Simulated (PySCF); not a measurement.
Al(Cl)(OH)2(OH2) (AlClH₄O₃), SMILES O.[Al]([OH])([OH])[Cl] (of its parts, which are bonded in the computed structure), neutral, multiplicity 1. Atoms are numbered in the order given.

```xyz
9

Al    -0.1783     0.2277     0.0000
Cl     1.9069    -0.2090     0.0000
O     -0.9232     0.7208     1.4920
H     -0.4640     1.2219     2.1812
O     -0.9232     0.7208    -1.4920
H     -0.4640     1.2219    -2.1812
O     -1.3311    -1.3828     0.0000
H     -1.8764    -1.1610     0.7902
H     -1.8764    -1.1610    -0.7902
```

Coordinates come from a PBE-D3(BJ)/def2-SVP optimisation. The structure was generated by enumeration; whether it is a known compound was not checked. The values are those of a single conformer.

Computed with PySCF with PBE-D3(BJ)/def2-SVP.

Frequencies are harmonic and unscaled.

| mode | ν (cm⁻¹) | IR (km/mol) | moving atoms (share of kinetic energy) |
|---|---|---|---|
| 1 | 45 | 0.0 | O 64 %, H 31 % |
| 2 | 93 | 14.8 | H 76 %, Al 11 %, O 8 % |
| 3 | 121 | 10.2 | O 65 %, Cl 19 %, H 8 % |
| 4 | 197 | 28.9 | O 48 %, H 23 %, Cl 18 %, Al 11 % |
| 5 | 213 | 192.5 | H 57 %, O 30 % |
| 6 | 214 | 55.6 | O 56 %, H 23 %, Cl 13 % |
| 7 | 277 | 21.4 | H 47 %, O 34 %, Al 17 % |
| 8 | 392 | 56.0 | H 90 %, O 9 % |
| 9 | 423 | 18.4 | O 34 %, Cl 28 %, Al 27 %, H 11 % |
| 10 | 479 | 118.1 | O 43 %, Al 33 %, Cl 17 % |
| 11 | 599 | 172.1 | H 81 %, O 18 % |
| 12 | 645 | 168.4 | H 65 %, O 18 %, Al 15 % |
| 13 | 660 | 371.4 | H 69 %, O 31 % |
| 14 | 720 | 7.8 | H 72 %, O 27 % |
| 15 | 760 | 124.9 | O 45 %, Al 37 %, H 17 % |
| 16 | 884 | 114.9 | Al 48 %, O 35 %, H 17 % |
| 17 | 1540 | 79.2 | H 93 % |
| 18 | 3553 | 54.2 | H 96 % |
| 19 | 3643 | 185.6 | H 93 % |
| 20 | 3838 | 94.9 | H 94 % |
| 21 | 3839 | 35.9 | H 94 % |
